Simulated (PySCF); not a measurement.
A PySCF script (with the pyscf-properties extension) for the NMR shieldings of `[GeH3][B@@H-]([N+]#C)C(C)C`, C₄H₁₂BGeN, on a GFN2-xTB geometry:

```python
import basis_set_exchange as bse
import numpy as np
from pyscf import gto, dft
from pyscf.prop import nmr

atoms = """
C     0.660662    2.413507    0.811137
N     0.750532    1.263587    0.795030
B     0.777230   -0.163275    0.689586
Ge    2.225163   -0.532371   -0.752024
C    -0.716490   -0.687033    0.231190
C    -1.171040   -0.105223   -1.105422
C    -1.769044   -0.410202    1.305402
H     0.624176    3.464147    0.801512
H     1.118222   -0.606593    1.737697
H     2.216867   -1.915447   -1.350090
H     2.223173    0.345756   -1.985218
H     3.662068   -0.389043   -0.304603
H    -0.645584   -1.774310    0.111084
H    -2.140698   -0.509740   -1.395928
H    -0.453834   -0.344746   -1.890573
H    -1.264367    0.979250   -1.046515
H    -1.893825    0.661674    1.457238
H    -2.734949   -0.824565    1.017468
H    -1.478067   -0.856124    2.253836
"""
names = dict.fromkeys(["C", "N", "B", "Ge", "H"], "pcSseg-1")
basis = {el: gto.basis.parse(bse.get_basis(n, elements=[el], fmt="nwchem")) for el, n in names.items()}
mol = gto.M(atom=atoms, basis=basis, charge=0, verbose=0)
mf = dft.RKS(mol, xc="PBE0")
mf.grids.level = 2
mf.grids.alignment = dft.numint.BLKSIZE   # the property module wants whole blocks of grid points
mf.conv_tol = 1e-9
mf.kernel()

calc = nmr.RKS(mf)   # GIAO
C = mf.mo_coeff
Co = C[:, mf.mo_occ > 0]
resp = mf.gen_response(singlet=True, hermi=2)
def vind(x):   # induced exchange potential for any number of trial vectors
    d = np.einsum("pi,xij,qj->xpq", C, 2 * x.reshape(-1, C.shape[1], Co.shape[1]), Co, optimize=True)
    return np.einsum("xpq,pi,qj->xij", resp(d - d.transpose(0, 2, 1)), C, Co, optimize=True).ravel()
mo1, _ = nmr.rhf.solve_mo1(calc, with_cphf=vind)
sigma = calc.kernel(mo1)
for i, s in enumerate(sigma):   # ppm
    w = np.linalg.eigvalsh((s + s.T) / 2)
    print("%2d %-2s iso %8.1f  s11 %8.1f  s22 %8.1f  s33 %8.1f" % (i, mol.atom_pure_symbol(i), w.mean(), *w))
```

**Question.** What are the results?

**Answer.** 
```
 0 C  iso     72.9  s11     -0.3  s22     15.5  s33    203.4
 1 N  iso     29.5  s11   -146.6  s22   -123.5  s33    358.5
 2 B  iso    137.1  s11    126.1  s22    140.2  s33    145.1
 3 Ge iso   1618.7  s11   1530.6  s22   1565.9  s33   1759.6
 4 C  iso    163.9  s11    159.7  s22    164.0  s33    168.2
 5 C  iso    165.1  s11    147.0  s22    161.9  s33    186.3
 6 C  iso    163.7  s11    141.4  s22    160.3  s33    189.4
 7 H  iso     27.1  s11     22.9  s22     23.4  s33     35.0
 8 H  iso     29.6  s11     27.5  s22     28.4  s33     32.8
 9 H  iso     28.5  s11     21.8  s22     23.4  s33     40.4
10 H  iso     28.7  s11     22.4  s22     24.4  s33     39.3
11 H  iso     28.5  s11     22.1  s22     22.8  s33     40.6
12 H  iso     30.4  s11     26.1  s22     29.3  s33     35.9
13 H  iso     30.6  s11     26.1  s22     28.0  s33     37.8
14 H  iso     30.4  s11     24.1  s22     31.2  s33     36.0
15 H  iso     31.1  s11     27.7  s22     30.2  s33     35.3
16 H  iso     30.9  s11     26.8  s22     30.3  s33     35.5
17 H  iso     30.6  s11     25.9  s22     28.0  s33     37.8
18 H  iso     30.5  s11     25.7  s22     28.1  s33     37.8
```

These numbers come from an equivalent density-fitted implementation of the same equations, which agrees with the script to about 0.01 ppm for H and up to a few tenths of a ppm for heavy atoms, so last digits may differ.

Relativistic effects, spin–orbit coupling among them, are left out; they matter for Ge and for the light atoms bonded to it.

Size and cost of the density-fitted run: 203 basis functions, 29 s wall time on 1 thread of an Arm Neoverse V2, shared host; peak memory 0.86 GiB.
